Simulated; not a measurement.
A nudged elastic band was laid between two geometries of C2H5AlCl2 (10 atoms, charge 0, multiplicity 1).

Method: RKS PBE-D4/6-31G.

- movable images: 5
- climbing image: yes
- spring: 5.0 eV/Å²
- optimiser: quadratic models (default)
- start path: through a guess of the saddle point
- force threshold: 0.03 eV/Å
- iteration limit: 60
- end points: relaxed

First end point:

```xyz
10
Properties=species:S:1:pos:R:3
Al -0.061 0.754 1.434
C 0.365 -0.776 0.142
C 0.046 -0.162 -1.165
Cl -0.556 -1.287 -2.527
Cl -1.435 1.166 -0.820
H 0.952 2.012 1.418
H -1.149 0.483 2.593
H 1.417 -1.109 0.162
H -0.297 -1.625 0.376
H 0.802 0.492 -1.612
```

Last end point:

```xyz
10
Properties=species:S:1:pos:R:3
Al -0.063 0.753 1.434
C 0.366 -0.776 0.141
C 0.047 -0.163 -1.166
Cl -0.561 -1.287 -2.524
Cl -1.430 1.171 -0.820
H -1.154 0.480 2.589
H 0.949 2.012 1.423
H 1.419 -1.106 0.163
H -0.294 -1.626 0.375
H 0.804 0.490 -1.615
```

Problem. Which bonds break or form, and what moves?

Solution. No bond is made or broken. The dihedral H6–Al1–C2–C3 goes from -71 to 122°. The two ends are copies of one structure, up to a mirror image or an exchange of like atoms.

Problem. Give the energies along the band, and the barrier.

Solution. It converged. The highest image is number 4 of 0 to 6, 6.3 kcal/mol above the ends, which have the same energy within 2 meV. A vibrational analysis at the climbing image gives one clearly imaginary mode, 136i cm⁻¹: a first-order saddle point. Limits of this set-up: no polarisation functions.

| image | path coordinate (Å) | energy (kcal/mol) | dihedral H6–Al1–C2–C3 (°) |
| --- | --- | --- | --- |
| 0 | 0.00 | 0.0 | -71 |
| 1 | 0.96 | 1.8 | -42 |
| 2 | 1.93 | 3.9 | -12 |
| 3 | 2.89 | 5.5 | 21 |
| 4 | 3.85 | 6.3 | 54 |
| 5 | 5.05 | 4.4 | 91 |
| 6 | 6.26 | 0.0 | 122 |

Problem. What is the geometry of the highest image?

Solution. 
```xyz
10
Properties=species:S:1:pos:R:3
Al 0.139 0.714 1.643
C 0.126 -0.627 0.132
C -0.016 -0.073 -1.252
Cl -0.096 -1.456 -2.566
Cl -1.561 0.992 -1.432
H -1.033 1.799 1.856
H 1.364 0.582 2.696
H 1.061 -1.215 0.183
H -0.710 -1.324 0.342
H 0.810 0.557 -1.600
```

Problem. What are the harmonic wavenumbers there?

Solution. 136i, 87, 136, 230, 276, 350, 418, 527, 568, 589, 661, 723, 773, 1052, 1141, 1159, 1207, 1290, 1442, 1821, 1864, 2981, 3046, 3123 cm⁻¹.

The band took 12 iterations and roughly 100 core-seconds.

Time of the run: 100 s on 1 thread of AMD EPYC 9R45 96-Core Processor (Zen 5), on a shared host, peak memory 0.14 GiB.
